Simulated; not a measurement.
(LiMe)2 ring (C2H6Li2). The state is a singlet with charge 0. Geometry PBE0-D4/def2-TZVP, basis def2-TZVP.

| run | HOMO (eV) | LUMO (eV) |
| --- | --- | --- |
| A | -5.17 | -0.69 |
| B | -7.95 | 0.85 |
| C | -5.57 | -0.39 |
| D | -4.53 | -0.32 |
| E | -8.32 | 0.91 |
| F | -4.63 | -0.83 |

LC-ωPBE has ω = 0.4 bohr⁻¹. HSE06 is defined as in plane-wave codes, on full-range PBE exchange.

**Question.** The runs used B97M-V, HSE06, LC-ωPBE, PBE0, r2SCAN, ωB97X-V. Estimate which is which.

**Answer.** A HSE06 (range-separated); B ωB97X-V (range-separated); C PBE0 (25 % exact exchange); D r2SCAN (0 % exact exchange); E LC-ωPBE (range-separated); F B97M-V (0 % exact exchange). Exact exchange lowers occupied and raises empty levels; among semilocal functionals meta-GGAs tend to open the gap a little, and such runs are hard to tell apart. The gap grows from 3.80 eV (B97M-V) to 9.23 eV (LC-ωPBE).

Run times: 6 timed runs behind this (inputs of 10 atoms) took 0.95 to 3.9 s of wall time each (median 1.5 s), on 4 threads of Arm Neoverse V1. The hosts were shared, and the program was a development build.
